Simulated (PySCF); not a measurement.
C$_{3}$H$_{9}$O$_{3}$Si, charge +1, singlet, geometry from GFN2-xTB (a state made from the parent by changing its charge).

PySCF was given this input:
```python
from pyscf import gto, scf, dft

mol = gto.M(
    atom='''
C    -0.74134480    2.70764954   -0.13138883
O     0.08288275    1.55676876    0.03888895
Si   -0.00018666   -0.00012972   -0.00036092
O     1.27315413   -0.85519734    0.28185957
C     2.65468481   -0.70194695    0.59916505
O    -1.35521901   -0.70150624   -0.32290310
C    -1.91367944   -2.00557167   -0.46569038
H    -1.76008710    2.43681533   -0.39725625
H    -0.73429349    3.26119541    0.80686588
H    -0.29799489    3.31539997   -0.91936458
H     2.92959563    0.34476500    0.70301109
H     2.83785412   -1.23143511    1.53348060
H     3.23107694   -1.16218244   -0.20258873
H    -2.69702564   -2.11386226    0.28364450
H    -2.34819599   -2.06926013   -1.46268203
H    -1.16282244   -2.78092662   -0.33533620
''',
    basis='6-31g',
    charge=1,
    verbose=4,
)

mf = dft.RKS(mol)
mf.xc = 'pbe'
mf.disp = 'd3zero'
mf.kernel()
```

Q: What does this run give for the HOMO energy, nuclear repulsion energy, number of basis functions, HOMO-LUMO gap, Mulliken (on the basis functions themselves) charges in atom order?

A: 
```yaml
HOMO energy: -12.17 eV
nuclear_repulsion_energy: 404.3417 Eh
number_of_basis_functions: 85
HOMO-LUMO gap: 5.07 eV
Mulliken (on the basis functions themselves) charges in atom order: C1 -0.22, O2 -0.63, Si3 1.53, O4 -0.63, C5 -0.22, O6 -0.63, C7 -0.22, H8 0.21, H9 0.23, H10 0.23, H11 0.21, H12 0.23, H13 0.23, H14 0.23, H15 0.23, H16 0.21
```

Q: Roughly what does it cost on one core?

A: very roughly 15 core-seconds.
